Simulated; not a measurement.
All-electron atom: Fm LXI in [Kr] 4d4. Method: scalar-relativistic Kohn-Sham, PBE, spin-polarised, spherical densities, finite nucleus; open shells are filled with parallel spins first (spin-orbit coupling, left out, can overturn this in heavy ions); Fermi nuclear charge, rms radius 5.89 fm (estimated from 0.836 A^(1/3) + 0.57 fm); computed with a radial shooting solver on a logarithmic mesh with Libxc functionals.

Normalised radial functions P(r) = r R(r), r in bohr:

```
   r/bohr * 3d down, o 4s down, + 5s up (the largest magnitude, 2.95, reaches the edge; | marks zero, & curves that meet)
0.0005009                             * +o
0.0006419                             * +o
0.0008291                             * +o
 0.001063                             *  +o
 0.001362                             *  + o
 0.001759                             *  + o
 0.002254                             *   + o
 0.002911                             *   + o
 0.003731                             *   + o
 0.004781                             *   + o
 0.006176                             *   + o
 0.007914                             *  + o
  0.01014                             |*+o
   0.0131                             &*
  0.01679                          o+ | *
  0.02151                      o  +   |  *
  0.02779                    o  +     |     *
  0.03561                    o  +     |        *
    0.046                        o +  |             *
  0.05895                             | &                *
  0.07554                             |      +  o             *
  0.09758                             |       +     o            *
    0.125                             |   +    o                *
   0.1602                        +o   |                   *
    0.207           o      +          |           *
   0.2652       o               +     |    *
   0.3399              o              | *     +
   0.4391                       o     *                +
   0.5626                           o *             +
   0.7268                             &    +
   0.9314                             &+
    1.193                             &
```

3d down: eigenvalue -7897.7 eV, 0 radial nodes, <r> = 0.122 bohr, 90 % of the charge inside 0.188 bohr. 4s down: eigenvalue -4866.4 eV, 3 radial nodes at r = 0.0132, 0.0559, 0.149 bohr, <r> = 0.259 bohr, 90 % of the charge inside 0.367 bohr. 5s up (empty): eigenvalue -2802.0 eV, 4 radial nodes at r = 0.0131, 0.0548, 0.139, 0.296 bohr, <r> = 0.443 bohr, 90 % of the charge inside 0.615 bohr.

Cost: the calculation behind this took 0.21 s of wall time on one thread (processor not recorded).
